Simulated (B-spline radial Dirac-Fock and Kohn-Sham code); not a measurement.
## At³⁺: non-radiative channels of the 4d3/2 vacancy

System: the At³⁺ ion, configuration [Xe] 4f14 5d10 6s2 6p2.

These are calculated numbers from a radial finite-basis atomic code; the model is a relativistic independent-particle model: LDA orbitals of the hole state, radiative multipoles to third order, Auger rates from the Coulomb interaction with a continuum orbital, Dirac-Fock energies. Kinetic energies are configuration averages from the vacuum level; the two-hole energies are estimated from single-hole states.

```
transition  kinetic energy (eV)  width (meV)  share (%)
   N4-N6N6                45.25          425        6.2
   N4-N6N7                50.65         1360       19.9
   N4-N7N7                57.82         26.0        0.4
   N4-N6O1                62.45          670        9.8
   N4-N7O1                68.73         55.2        0.8
   N4-N6O2                115.6          563        8.2
   N4-N7O2                121.6          100        1.5
   N4-N6O3                146.5          755       11.0
   N4-N7O3                152.8         48.6        0.7
   N4-N6O4                225.9          688       10.0
   N4-N6O5                230.0          715       10.4
   N4-N7O4                232.0          758       11.1
   N4-O1O4                234.2         70.0        1.0
   N4-N7O5                236.4         32.0        0.5
   N4-N6P1                260.3          115        1.7
   N4-N6P2                273.5         27.8        0.4
   N4-N6P3                278.2         36.5        0.5
   N4-O2O4                288.0         42.6        0.6
   N4-O3O4                316.4         88.8        1.3
   N4-O4O4                394.3         50.1        0.7
   N4-O4O5                398.2         98.7        1.4
```

Coster-Kronig rates are the weakest part of this model and often come out 1.5 to 2.5 times too large. The listed channels hold 98 % of the non-radiative rate. Summed by principal shells, of 6.85 eV in all: NNO 64.0 %, NNN 26.5 %, NOO 6.4 %, NNP 2.8 %, NOP 0.3 %.
